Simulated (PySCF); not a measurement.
Method: PySCF 2.14.0 with PBE-D3(BJ)/def2-TZVP // B3LYP-D3(BJ)/def2-SVP. Gas-phase values, no solvent. One relaxed conformer stands for a flexible species; it need not be the lowest. Excitations are Tamm–Dancoff values on a coarser integration grid. The basis has no diffuse functions, so Rydberg states are missing or too high.

Reference species (SMILES): `C[N](C)[In]([CH3])[CH3]` (C–N–In–C torsion 180°) (neutral, multiplicity 1).

The HOMO comes out as -4.41 eV and the HOMO–LUMO gap comes out as 3.14 eV. The brightest of the four lowest singlets (TDA) comes out as 3.85 eV.

After one change: the HOMO falls by 1.44 eV; the HOMO–LUMO gap goes up by 1.08 eV; the brightest of the four lowest singlets (TDA) rises by 1.84 eV.

Problem. What was changed between the two runs? The new species is one of these.
A) `C[N](C)[In]([CH3])[N](C)C` (C–N–In–N torsion 13°, N–In–N–C torsion 11°)
B) `C[N](C)[In]([N](C)C)[N](C)C`
C) `[CH3][In]([CH3])[CH3]`

Solution. C, `[CH3][In]([CH3])[CH3]`
